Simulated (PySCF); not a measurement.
Steps of a relaxation of Ce(OCH3)3

Ce(OCH3)3 (singlet in the valence; each metal's 4f electrons, 1 of them, lie in its core potential, out of spins and levels; a saddle point, relaxed within its symmetry). PySCF 2.14.0, RKS PBE, Ce lcecp-1-SVP with ECP47, O def2-SVP, C def2-SVP, H def2-SVP; non-relativistic Hamiltonian with scalar-relativistic core potentials where named; density fitting; no spin-orbit coupling. Origin of the start: template. Columns: position (Å) and force (eV/Å). Energies are counted from the last step; some of the 5 steps are shown. Forces carry noise of the integration grid, about 0.01 to 0.03 eV/Å.

Run from Python with OMP_NUM_THREADS=4. Where DIIS fails, smearing, a level shift and second-order steps follow.
It took 46 s on 4 threads of Intel(R) Xeon(R) Platinum 8375C CPU @ 2.90GHz (Ice Lake) (shared host), from the converged density of the start.

```xyz
16
step 0  E = 0.205 eV
Ce    0.0000    0.0000    0.0000     0.00    0.00    0.00
O     2.1399    0.0000    0.0000     0.71    0.03    0.00
C     3.5499    0.0000    0.0000    -1.64   -0.05    0.00
H     3.9132    0.5138   -0.8900     0.53    0.35   -0.58
H     3.9132    0.5138    0.8900     0.53    0.35    0.58
H     3.9132   -1.0277    0.0000     0.56   -0.68    0.00
O    -1.0699    1.8532    0.0000    -0.37    0.60    0.00
C    -1.7749    3.0743    0.0000     0.86   -1.39    0.00
H    -2.4016    3.1320   -0.8900    -0.57    0.29   -0.58
H    -2.4016    3.1320    0.8900    -0.57    0.29    0.58
H    -1.0666    3.9028    0.0000     0.31    0.82    0.00
O    -1.0700   -1.8532    0.0000    -0.32   -0.64    0.00
C    -1.7750   -3.0743    0.0000     0.77    1.44    0.00
H    -1.5116   -3.6458   -0.8900     0.04   -0.64   -0.58
H    -1.5116   -3.6458    0.8900     0.04   -0.64    0.58
H    -2.8466   -2.8751    0.0000    -0.87   -0.14    0.00
```

```xyz
16
step 1  E = 0.030 eV
Ce    0.0000    0.0000    0.0000     0.00    0.00    0.00
O     2.1540    0.0009    0.0000     0.35    0.01    0.00
C     3.5499   -0.0021    0.0000    -0.44    0.00    0.00
H     3.9487    0.5203   -0.8980     0.17    0.03   -0.06
H     3.9487    0.5203    0.8980     0.17    0.03    0.06
H     3.9514   -1.0401    0.0000     0.17   -0.07    0.00
O    -1.0777    1.8649    0.0000    -0.17    0.30    0.00
C    -1.7732    3.0753    0.0000     0.22   -0.38    0.00
H    -2.4249    3.1595   -0.8980    -0.11    0.13   -0.06
H    -2.4249    3.1595    0.8980    -0.11    0.13    0.06
H    -1.0749    3.9420    0.0000    -0.03    0.18    0.00
O    -1.0762   -1.8658    0.0000    -0.15   -0.31    0.00
C    -1.7767   -3.0733    0.0000     0.21    0.38    0.00
H    -1.5237   -3.6798   -0.8980    -0.06   -0.16   -0.06
H    -1.5237   -3.6798    0.8980    -0.06   -0.16    0.06
H    -2.8764   -2.9019    0.0000    -0.15   -0.12    0.00
```

```xyz
16
step 3  E = 0.000 eV
Ce    0.0000    0.0000    0.0000     0.00    0.00    0.00
O     2.1727    0.0029    0.0000     0.03    0.00    0.00
C     3.5630   -0.0019    0.0000     0.06    0.00    0.00
H     3.9862    0.5183   -0.8952    -0.01   -0.01    0.01
H     3.9862    0.5183    0.8952    -0.01   -0.01   -0.01
H     3.9878   -1.0370    0.0000    -0.01    0.01    0.00
O    -1.0888    1.8801    0.0000    -0.01    0.02    0.00
C    -1.7798    3.0866    0.0000    -0.03    0.05    0.00
H    -2.4420    3.1930   -0.8952     0.01    0.00    0.01
H    -2.4420    3.1930    0.8952     0.01    0.00   -0.01
H    -1.0959    3.9721    0.0000    -0.01   -0.01    0.00
O    -1.0838   -1.8830    0.0000     0.00   -0.02    0.00
C    -1.7832   -3.0847    0.0000    -0.03   -0.05    0.00
H    -1.5442   -3.7113   -0.8952     0.00    0.01    0.01
H    -1.5442   -3.7113    0.8952     0.00    0.01   -0.01
H    -2.8920   -2.9351    0.0000     0.01    0.00    0.00
```

Problem. Where does the relaxation end?

Solution. It converges at step 4 in C3h:
```xyz
16
step 4  E = 0
Ce    0.0000    0.0000    0.0000
O     2.1755    0.0039    0.0000
C     3.5670   -0.0018    0.0000
H     3.9895    0.5181   -0.8950
H     3.9895    0.5181    0.8950
H     3.9900   -1.0369    0.0000
O    -1.0912    1.8821    0.0000
C    -1.7819    3.0900    0.0000
H    -2.4434    3.1960   -0.8950
H    -2.4434    3.1960    0.8950
H    -1.0970    3.9739    0.0000
O    -1.0844   -1.8861    0.0000
C    -1.7850   -3.0882    0.0000
H    -1.5461   -3.7141   -0.8950
H    -1.5461   -3.7141    0.8950
H    -2.8930   -2.9370    0.0000
```

Problem. How did the contacts change?

Solution. 
| contact | start (Å) | end (Å) |
| --- | --- | --- |
| Ce1–O2 (OCH3) | 2.140 | 2.176 |
| Ce1–O7 (OCH3) | 2.140 | 2.176 |
| Ce1–O12 (OCH3) | 2.140 | 2.176 |


An lcecp potential fixes the number of 4f electrons, so in runs with it no electron can move into or out of that shell.
